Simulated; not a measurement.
All-electron atom: Es12+ in [Hg] 5f5 6p2 (the NIST ground configuration). Method: non-relativistic Kohn-Sham, TPSS, spin-polarised, spherical densities, point nucleus; open shells are filled with parallel spins first (spin-orbit coupling, left out, can overturn this in heavy ions); meta-GGA in the generalised Kohn-Sham scheme; relativity is left out, which matters for an element this heavy; computed with a radial shooting solver on a logarithmic mesh with Libxc functionals.

Normalised radial functions P(r) = r R(r), r in bohr:

```
   r/bohr * 6p down (the largest magnitude, 1.07, reaches the edge; | marks zero)
 0.001845                             *
 0.002461                             *
 0.003283                             *
 0.004343                             |*
 0.005793                             |*
 0.007726                             |*
  0.01031                             | *
  0.01363                             |  *
  0.01819                             |   *
  0.02426                             |    *
  0.03235                             |     *
  0.04315                             |   *
  0.05709                             |*
  0.07614                         *   |
   0.1016                     *       |
   0.1355                       *     |
   0.1792                             |  *
    0.239                             |         *
   0.3188                             |      *
   0.4252                     *       |
   0.5672             *               |
   0.7504                         *   |
    1.001                             |                *
    1.335                             |                          *
     1.78                             |                  *
    2.356                             |      *
    3.142                             |*
    4.191                             *
```

6p down (empty): eigenvalue -185.99 eV, 4 radial nodes at r = 0.0606, 0.165, 0.369, 0.795 bohr, <r> = 1.37 bohr, 90 % of the charge inside 1.90 bohr.

Time and hardware: the calculation behind this needed 0.25 s (wall time) on one thread (processor not recorded).
